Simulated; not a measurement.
**Abstraction of Cl: C2H3ClSn + GeH(GeH3)Cl → C2H3Sn + GeH(GeH3)Cl2**

Gas-phase species: C2H3ClSn `C#[C][SnH2][Cl]`, singlet; GeH(GeH3)Cl, doublet; C2H3Sn `C#[C][SnH2]`, doublet; GeH(GeH3)Cl2, singlet. A radical takes Cl: the energy is the difference in strength between the Sn–Cl bond broken and the Ge–Cl bond made.

Shapes, held fixed at every level: PBE0-D4/def2-TZVP. Programs: an electronic-structure code. Electronic energies: no zero-point or thermal term.

```
                level                    kind  ΔE (kJ/mol)  less CCSD(T)/def2-TZVPP
         MP2/def2-SVP     perturbation theory        -11.6                     +3.5
     SPW92/def2-TZVPP                     LDA        -16.4                     -1.3
    PBE-D4/def2-TZVPP                     GGA        -11.8                     +3.3
r2SCAN0-D4/def2-TZVPP           global hybrid        -12.7                     +2.4
   wB97X-V/def2-TZVPP  range-separated hybrid         -9.4                     +5.7
    B2PLYP/def2-TZVPP           double hybrid        -10.5                     +4.6
     CCSD(T)/def2-SVP   coupled cluster or CI        -16.2                     -1.1
   CCSD(T)/def2-TZVPP   coupled cluster or CI        -15.1                      0.0
```

The highest level, CCSD(T)/def2-TZVPP, gives ΔE = -15.1 kJ/mol; the levels span -16.4 to -9.4. The column of differences is taken from that level and isn't an error. No measured value is set beside it here. Spin contamination: C2H3Sn (⟨S²⟩ up to 0.79). Open shells run unrestricted. For atoms past krypton def2 sets carry core potentials with scalar relativity. Relativity is left out for Ge. Outer-core shells of Ge, Sn are correlated, in sets that cover them unevenly.

Timing: 31 timed runs behind this (inputs of 6 to 8 atoms) took 1.4 s to 5.5 min of wall time each (median 7 s), on 2 to 4 threads of Arm Neoverse V1 or Intel Xeon Platinum 8488C (where recorded), plus one NVIDIA H100 GPU for one of the runs. Some hosts and some GPUs were shared with other jobs. The program was a development build.
